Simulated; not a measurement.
Reactions of `O[SiH](S)[SiH2][SiH3]`.

Computed with an electronic-structure code on PBE0-D4/def2-TZVP structures; ΔE is electronic, products minus reactants. CCSD(T)/CBS is the MP2 limit (def2-TZVPP, def2-QZVPP) plus CCSD(T) − MP2 in def2-TZVPP, frozen cores. This one scheme is used for every species. Functionals use def2-TZVPP. For Br, Ge outer-core shells are correlated without core-valence functions, which leaves a few kJ/mol of doubt a bond. Scalar relativity is left out up to krypton. One conformer a species, not always the lowest.

```tsv
reaction	ωB97M-V (kJ/mol)	r2SCAN-D4 (kJ/mol)	B2PLYP (kJ/mol)	CCSD(T)/CBS(def2) (kJ/mol)
`O[SiH](S)[SiH2][SiH3]` + PH₃ → `O[SiH](P)S` + disilane	-24	-23	-25	-22
`O[SiH](S)[SiH2][SiH3]` + `SC1CO1` → `[SiH3]SC1CO1` + `O[SiH]([SiH3])S`	-52	-47	-52	-50
`O[SiH](S)[SiH2][SiH3]` + NH₃ → `N[SiH2][SiH3]` + `O[SiH2]S`	-40	-31	-44	-35
`O[SiH](S)[SiH2][SiH3]` + `[NH2][AlH][OH]` → `[NH2][AlH][O][SiH2][SiH3]` + `O[SiH2]S`	-106	-99	-110	-103
`O[SiH](S)[SiH2][SiH3]` + `OB(S)S` → `[SiH3]OB(S)S` + `O[SiH]([SiH3])S`	-81	-72	-86	-80
`O[SiH](S)[SiH2][SiH3]` + `O[Si]S` → `[SiH3]O[Si]S` + `O[SiH]([SiH3])S`	-92	-84	-98	-91
`O[SiH](S)[SiH2][SiH3]` + `O[Si]Br` → `[SiH3]O[Si]Br` + `O[SiH]([SiH3])S`	-90	-81	-94	-89
`O[SiH](S)[SiH2][SiH3]` + `BN[SiH2]Cl` → `BN([SiH2][SiH3])[SiH2]Cl` + `O[SiH2]S`	-40	-30	-37	-39
`O[SiH](S)[SiH2][SiH3]` + `[OH][GeH]` → `[SiH3][O][GeH]` + `O[SiH]([SiH3])S`	-85	-74	-90	-83
`O[SiH](S)[SiH2][SiH3]` + H₂S → `O[SiH](S)S` + disilane	-68	-65	-68	-64
```

Largest T1 diagnostic: 0.016, for `[OH][GeH]`.

Wall times of runs on species here (3 to 15 atoms): PBE0-D4/def2-TZVPP single point (24 runs), 0.25 to 9.6 s each on 2 to 4 threads, plus one NVIDIA H100 GPU for one of the runs; PBE0-D4/def2-TZVP vibrational analysis (18 runs), 2.9 s to 2.9 min each on 2 to 4 threads. They ran on various AMD EPYC and Arm Neoverse processors (where recorded). Some hosts and some GPUs were shared, and the program was a development build.
